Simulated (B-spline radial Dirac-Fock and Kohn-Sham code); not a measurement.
**Binding energies of Cf**

System: the Cf atom in the configuration 1s2 2s2 2p6 3s2 3p6 3d10 4s2 4p6 4d10 4f14 5s2 5p6 5d10 5f11 6s2 6p6 7s1 (an excited configuration); nuclear rms radius 5.8435 fm (A = 251).

These are calculated numbers from an atomic code on a B-spline grid; the model is Dirac-Fock (average of configuration) total-energy differences with a finite nucleus, the Breit interaction including its frequency dependence, and self-energy and vacuum-polarisation corrections. Correlation and solid-state effects are left out. Energies are counted from the vacuum level. Subshells whose hole state is unreliable or did not converge are left out.

All terms are in eV, carry their sign (relaxation lowers the binding energy) and add up to the binding energy; ⟨r⟩ is the mean radius of the orbital in the initial state.

| subshell | −ε (Koopmans) | relaxation | Breit | QED | binding energy | ⟨r⟩ (bohr) |
| --- | --- | --- | --- | --- | --- | --- |
| K (1s) | 135969.8 | -115.04 | -599.97 | -321.66 | 134933.1 | 0.012 |
| L1 (2s) | 26220.4 | -70.73 | -77.07 | -55.55 | 26017.0 | 0.051 |
| L2 (2p1/2) | 25316.3 | -77.02 | -127.72 | -6.18 | 25105.4 | 0.041 |
| L3 (2p3/2) | 20044.9 | -69.60 | -64.52 | -7.67 | 19903.1 | 0.052 |
| M1 (3s) | 6836.9 | -42.60 | -15.72 | -13.04 | 6765.5 | 0.133 |
| M2 (3p1/2) | 6424.1 | -44.37 | -26.38 | -1.87 | 6351.5 | 0.125 |
| M3 (3p3/2) | 5178.0 | -40.24 | -12.46 | -2.13 | 5123.2 | 0.145 |
| M4 (3d3/2) | 4538.0 | -44.21 | -11.40 | 0.84 | 4483.2 | 0.125 |
| M5 (3d5/2) | 4296.6 | -42.89 | -7.57 | 0.26 | 4246.4 | 0.130 |
| N1 (4s) | 1848.0 | -22.69 | -3.79 | -3.55 | 1818.0 | 0.289 |
| N2 (4p1/2) | 1656.9 | -22.94 | -6.45 | -0.44 | 1627.1 | 0.286 |
| N3 (4p3/2) | 1317.8 | -20.72 | -2.61 | -0.53 | 1294.0 | 0.323 |
| N4 (4d3/2) | 1016.1 | -21.15 | -2.05 | 0.24 | 993.1 | 0.317 |
| N5 (4d5/2) | 954.9 | -20.51 | -1.10 | 0.10 | 933.3 | 0.328 |
| O1 (5s) | 432.2 | -11.50 | -0.92 | -0.93 | 418.9 | 0.594 |
| O2 (5p1/2) | 352.4 | -11.12 | -1.50 | -0.09 | 339.7 | 0.614 |
| O3 (5p3/2) | 267.1 | -9.65 | -0.52 | -0.11 | 256.8 | 0.692 |
| O4 (5d3/2) | 147.9 | -8.59 | -0.30 | 0.06 | 139.1 | 0.764 |
| O5 (5d5/2) | 134.7 | -8.07 | -0.10 | 0.03 | 126.6 | 0.792 |
| O6,7 (5f) | 5.44 | -4.51 | 0.08 | 0.03 | 1.04 | 1.285 |
| P2 (6p1/2) | 37.08 | -2.87 | -0.24 | -0.01 | 33.96 | 1.492 |
| P3 (6p3/2) | 23.28 | -1.98 | -0.06 | -0.01 | 21.23 | 1.790 |
| Q1 (7s) | 4.50 | -0.04 | -0.01 | -0.01 | 4.44 | 4.781 |

For the deepest level, K (1s), the Breit terms make up -0.445 % of the binding energy, QED -0.238 % and orbital relaxation -0.085 %.

Spin-orbit splittings: 2p 5202.3 eV, 3p 1228.3 eV, 3d 236.9 eV, 4p 333.1 eV, 4d 59.80 eV, 5p 82.93 eV, 5d 12.50 eV.
